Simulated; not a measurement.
Am, 95 electrons, occupied as [Rn] 5f7 7s1 6f1 (not the ground configuration). Method: scalar-relativistic Kohn-Sham, LDA (Slater exchange, Perdew-Wang correlation), spin-polarised, spherical densities, point nucleus; open shells are filled with parallel spins first (spin-orbit coupling, left out, can overturn this in heavy ions); computed with a radial shooting solver on a logarithmic mesh with Libxc functionals.

Unscreened Slater integrals over Kohn-Sham orbitals (hartree). They are taken over the spin-up orbitals.

F0(6f,6f): 0.055081
F2(6f,6f): 0.031421
F4(6f,6f): 0.021241
F6(6f,6f): 0.015820
F0(6f,7s): 0.068125
G3(6f,7s): 0.00088787
F0(6f,5f): 0.068316
F2(6f,5f): 0.0012028
F4(6f,5f): 0.00016154
F6(6f,5f): 7.8460e-05
G0(6f,5f): 0.00012491
G2(6f,5f): 0.00011255
G4(6f,5f): 8.0362e-05
G6(6f,5f): 6.0551e-05
F0(6f,6p): 0.068273
F2(6f,6p): 0.0017491
G2(6f,6p): 4.1005e-05
G4(6f,6p): 3.6725e-05
F0(7s,7s): 0.24756
F0(7s,5f): 0.31050
G3(7s,5f): 0.021553
F0(7s,6p): 0.30227
G1(7s,6p): 0.031768
F0(5f,5f): 0.69367
F2(5f,5f): 0.33680
F4(5f,5f): 0.21731
F6(5f,5f): 0.15862
F0(5f,6p): 0.57530
F2(5f,6p): 0.25896
G2(5f,6p): 0.18180
G4(5f,6p): 0.13166
F0(6p,6p): 0.51998
F2(6p,6p): 0.28299

Derived for the open shells (J is the average intra-shell exchange parameter used in DFT+U). 5f: F4/F2 = 0.645, F6/F2 = 0.471, J = (286 F2 + 195 F4 + 250 F6)/6435 = 0.02772 hartree. 6f: F4/F2 = 0.676, F6/F2 = 0.503, J = (286 F2 + 195 F4 + 250 F6)/6435 = 0.002655 hartree.

Run time: the run behind this took 0.53 s of wall time on one thread (processor not recorded).
